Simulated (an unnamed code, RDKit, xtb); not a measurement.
Molecule: C4H5N, net charge 0, singlet state. SMILES: C/C=C\C#N

Atoms: C1, C2, C3, C4, N5, H6, H7, H8, H9, H10. Bonds: C1-C2, C1-H6, C1-H7, C1-H8, C2-C3, C2-H9, C3-C4, C3-H10, C4-N5.

Optimised bond lengths (Å) and angles (degrees) at several levels: GFN-FF with xtb; MMFF94 with RDKit; GFN1-xTB with xtb; GFN2-xTB with xtb; B3LYP-D3(BJ)/def2-TZVP with the unnamed code.

```tsv
coordinate	GFN-FF	MMFF94	GFN1-xTB	GFN2-xTB	B3LYP-D3(BJ)/def2-TZVP
C1-C2	1.480	1.497	1.493	1.486	1.488
C1-H6	1.091	1.093	1.090	1.087	1.089
C1-H7	1.091	1.094	1.092	1.090	1.094
C2-C3	1.328	1.343	1.335	1.334	1.337
C2-H9	1.079	1.089	1.086	1.082	1.085
C3-C4	1.391	1.422	1.419	1.408	1.424
C3-H10	1.077	1.085	1.085	1.082	1.083
C4-N5	1.161	1.160	1.152	1.147	1.153
C2-C1-H6	111.1	113.2	111.4	111.3	112.1
C2-C1-H7	111.3	109.7	109.9	109.9	110.3
```
